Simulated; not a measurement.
Consider the formal exchange of groups at the Al–N bond: `[CH3][Al]([NH2])[AlH2]` + `CCl` → `[CH3][Al]([AlH2])[CH2]Cl` + NH₃.

Program: an electronic-structure code. Geometries: PBE0-D4/def2-TZVP. ΔE: electronic, gas phase. CCSD(T)/CBS is the MP2 limit (def2-TZVPP, def2-QZVPP) plus CCSD(T) − MP2 in def2-TZVPP, frozen cores. This one scheme is used for every species. DFT in def2-TZVPP. B3LYP here is the variant with VWN-RPA as its local correlation; programs differ in this. Each species was taken in one conformer, which may not be the lowest. Close contacts that the SMILES don't draw, and that count in the energies: Cl···Al 2.50 Å in `[CH3][Al]([AlH2])[CH2]Cl`.

`[CH3][Al]([NH2])[AlH2]`:

Z-matrix (Å, degrees):
```
C
Al 1 1.958
H 1 1.095 2 111.2
H 1 1.094 2 112.6 3 -121.1
H 1 1.095 2 111.0 3 118.1
N 2 1.777 1 117.5 3 122.8
Al 2 2.600 1 127.2 3 -57.0
H 6 1.008 2 125.6 1 -0.2
H 6 1.008 2 124.4 1 179.5
H 7 1.598 2 123.4 1 5.5
H 7 1.599 2 121.7 1 -174.9
```

`CCl`:

Cartesian coordinates in Å:
```
C -0.039 0.045 -0.133
Cl 0.440 -0.500 1.485
H -1.098 -0.161 -0.270
H 0.548 -0.497 -0.871
H 0.150 1.113 -0.211
```

`[CH3][Al]([AlH2])[CH2]Cl`:

Z-matrix (Å, degrees):
```
C
Al 1 1.958
H 1 1.094 2 111.6
H 1 1.093 2 112.4 3 -121.7
H 1 1.096 2 110.3 3 119.1
Al 2 2.591 1 129.0 3 154.4
C 2 1.977 1 115.7 3 -24.2
Cl 2 2.496 1 109.8 3 26.8
H 6 1.599 2 121.3 1 161.7
H 6 1.597 2 123.5 1 -19.6
H 7 1.088 2 121.5 1 -9.3
H 7 1.087 2 122.8 1 -163.0
```

NH₃:

Cartesian coordinates in Å:
```
N 0.196 0.119 -0.164
H 0.353 0.318 0.817
H -0.734 0.451 -0.389
H 0.184 -0.888 -0.264
```

```json
{"level": "PBE-D4", "ΔE (kcal/mol)": "18.9", "difference from CCSD(T)/CBS": "-1.8"}
{"level": "B3LYP-D4", "ΔE (kcal/mol)": "21.5", "difference from CCSD(T)/CBS": "0.8"}
{"level": "ωB97X-V", "ΔE (kcal/mol)": "21.1", "difference from CCSD(T)/CBS": "0.4"}
{"level": "ωB97M-V", "ΔE (kcal/mol)": "20.1", "difference from CCSD(T)/CBS": "-0.6"}
{"level": "B2PLYP", "ΔE (kcal/mol)": "22.4", "difference from CCSD(T)/CBS": "1.7"}
{"level": "PBE", "ΔE (kcal/mol)": "20.0", "difference from CCSD(T)/CBS": "-0.7"}
{"level": "r2SCAN", "ΔE (kcal/mol)": "20.4", "difference from CCSD(T)/CBS": "-0.3"}
{"level": "PBE0", "ΔE (kcal/mol)": "20.4", "difference from CCSD(T)/CBS": "-0.3"}
{"level": "B3LYP", "ΔE (kcal/mol)": "23.2", "difference from CCSD(T)/CBS": "2.5"}
{"level": "HF/def2-TZVPP", "ΔE (kcal/mol)": "25.4", "difference from CCSD(T)/CBS": "4.7"}
{"level": "MP2/def2-TZVPP", "ΔE (kcal/mol)": "20.9", "difference from CCSD(T)/CBS": "0.2"}
{"level": "SCS-MP2/def2-TZVPP", "ΔE (kcal/mol)": "22.0", "difference from CCSD(T)/CBS": "1.3"}
{"level": "CCSD/def2-TZVPP", "ΔE (kcal/mol)": "21.8", "difference from CCSD(T)/CBS": "1.1"}
{"level": "SCS-MP2/def2-QZVPP", "ΔE (kcal/mol)": "22.1", "difference from CCSD(T)/CBS": "1.4"}
{"level": "HF/CBS(def2)", "ΔE (kcal/mol)": "25.7", "difference from CCSD(T)/CBS": "5.0"}
{"level": "CCSD/CBS(def2)", "ΔE (kcal/mol)": "21.7", "difference from CCSD(T)/CBS": "1.0"}
{"level": "CCSD(T)/CBS", "ΔE (kcal/mol)": "20.7", "difference from CCSD(T)/CBS": "0"}
```

Largest T1 diagnostic among the species: 0.011.

The D4 term adds −1.7 kcal/mol with B3LYP and −0.9 kcal/mol with PBE0; it sums over pairs of atoms, weighted by their polarisabilities, and B3LYP, whose exchange is more repulsive, gets the larger term. In def2-TZVPP, CCSD(T) changes the Hartree–Fock value by −4.6 kcal/mol (the triples alone add −1.0 kcal/mol) and MP2 changes it by −4.4 kcal/mol.

CCSD(T)/CBS has its own doubt, a few kJ/mol and more with outer-core shells, so smaller differences from it don't rank the levels.

Wall times of runs on species here (4 to 12 atoms): PBE-D4/def2-TZVPP single point (4 runs), 1.1 to 5.5 s each on 2 to 4 threads; B3LYP-D4/def2-TZVPP single point (4 runs), 0.83 to 11 s each on 2 to 4 threads; wB97X-V/def2-TZVPP single point (4 runs), 1.9 to 18 s each on 2 to 4 threads; PBE0-D4/def2-TZVP vibrational analysis (3 runs), 7.5 s to 2.6 min each on 2 threads; PBE0-D4/def2-TZVP relaxation (4 runs), 2.4 s to 3.5 min each on 2 to 4 threads; CCSD(T)/def2-TZVPP single point (4 runs), 1.6 s to 6.6 min each on 2 to 4 threads. They ran on various AMD EPYC and Arm Neoverse processors (where recorded). Some hosts were shared, so the times are rough. The program was a development build.
